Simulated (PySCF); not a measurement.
Correlation energy of Db⁹⁴⁺ (dubnium, charge +94)

[Ne] 3s1, 2S determinant. All numbers are calculated (PySCF 2.14, the spin-free X2C one-electron Hamiltonian (Gaussian nucleus), in an uncontracted even-tempered set (16 s from 40 bohr⁻², ratio 2.5; 13 p from 52 bohr⁻², ratio 2.5; 4 d from 180 bohr⁻², ratio 2.7; 4 f from 280 bohr⁻², ratio 2.7)). Frozen: 1s2; 9 electrons correlated; the 18 highest virtual orbitals of each spin left out.

```tsv
level	correlation energy (mhartree)
CCSD	-416.22
(T)	-0.03
CCSD(T)	-416.25
```

Diagnostics: T1 = 1.8e-05, D1 = 0.0001, largest double amplitude 0.001.

Task: Is a single reference adequate?

Result: Yes, within this model without spin-orbit coupling: T1 lies below 0.03 and no double amplitude reaches 0.07.

At this charge the one-electron X2C treatment keeps the bare 1/r₁₂, with no two-electron picture change or Breit term. The effect here is smaller than on the frozen 1s shell; and a scalar Hamiltonian misses the large spin-orbit splitting of the p shells, which matters for ns² → np² pairs.
